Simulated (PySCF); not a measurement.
Level of theory: B3LYP-D3(BJ)/def2-TZVP // B3LYP-D3(BJ)/def2-SVP run with PySCF. All species are isolated molecules in the gas phase. One relaxed conformer stands for a flexible species; it need not be the lowest. B3LYP has the VWN-RPA correlation part, as in Gaussian. 

Reference species (SMILES): `C[N](C)[In]([Br])[Br]` (C–N–In–Br torsion 180°) (neutral, multiplicity 1).

```yaml
HOMO–LUMO gap: 3.73 eV
HOMO: -6.42 eV
```

Changed species: `C[N](C)[In]([N](C)C)[N](C)C` (3 of 3 Br replaced by N(CH3)2; the reference has 1 of 3 Br replaced by N(CH3)2).

What does the change do to the HOMO–LUMO gap and HOMO?

the HOMO–LUMO gap rises by 0.55 eV, to 4.28 eV; the HOMO rises by 0.96 eV, to -5.46 eV.
